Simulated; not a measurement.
Species: Es LVI. Configuration: [Kr] 4d8.

All-electron calculation, Dirac Kohn-Sham, PBE, spin-unpolarised, spherical densities, finite nucleus; open shells fill j = l - 1/2 first; Fermi nuclear charge, rms radius 5.85 fm (estimated from 0.836 A^(1/3) + 0.57 fm). Program: a radial shooting solver on a logarithmic mesh with Libxc functionals.

Energy parts (eV):
| part | energy |
|---|---|
| total | -863526.57 |
| kinetic | 1119660.19 |
| electron-nucleus | -2144190.83 |
| Hartree | 172662.08 |
| exchange-correlation | -11658.01 |

Orbitals (lengths in bohr, moments of r in powers of bohr; r(90%) holds 90 % of the orbital's charge):
1s1/2: occ. 2; eigenvalue (eV) -141490.4; r(90%) 0.0228; small-component weight 1.51e-01
2s1/2: occ. 2; eigenvalue (eV) -29532.53; r(90%) 0.0801; small-component weight 3.63e-02
2p1/2: occ. 2; eigenvalue (eV) -28686.66; r(90%) 0.0688; small-component weight 3.65e-02
2p3/2: occ. 4; eigenvalue (eV) -23136.12; r(90%) 0.0837; small-component weight 2.99e-02
3s1/2: occ. 2; eigenvalue (eV) -9717.383; r(90%) 0.193; small-component weight 1.28e-02
3p1/2: occ. 2; eigenvalue (eV) -9330.878; r(90%) 0.185; small-component weight 1.28e-02
3p3/2: occ. 4; eigenvalue (eV) -8000.835; r(90%) 0.211; small-component weight 1.09e-02
3d3/2: occ. 4; eigenvalue (eV) -7402.985; r(90%) 0.188; small-component weight 1.07e-02
3d5/2: occ. 6; eigenvalue (eV) -7144.169; r(90%) 0.195; small-component weight 1.02e-02
4s1/2: occ. 2; eigenvalue (eV) -4373.642; r(90%) 0.379; small-component weight 5.50e-03
4p1/2: occ. 2; eigenvalue (eV) -4197.610; r(90%) 0.376; small-component weight 5.42e-03
4p3/2: occ. 4; eigenvalue (eV) -3768.234; r(90%) 0.416; small-component weight 4.78e-03
4d3/2: occ. 4; eigenvalue (eV) -3499.384; r(90%) 0.406; small-component weight 4.59e-03
4d5/2: occ. 4; eigenvalue (eV) -3415.789; r(90%) 0.417; small-component weight 4.45e-03
5s1/2: occ. 0; eigenvalue (eV) -2461.347; r(90%) 0.643; small-component weight 2.87e-03
5p1/2: occ. 0; eigenvalue (eV) -2376.288; r(90%) 0.647; small-component weight 2.82e-03
5p3/2: occ. 0; eigenvalue (eV) -2194.838; r(90%) 0.699; small-component weight 2.57e-03

The highest occupied level is 4d5/2 at -3415.8 eV. Summed over all electrons, <r^2> = 1.800 bohr^2, which gives a Langevin (diamagnetic) susceptibility term of -1.43 x 10^-6 cm^3/mol.

Time and hardware: the run behind this needed 0.12 s of wall time on one thread (processor not recorded).
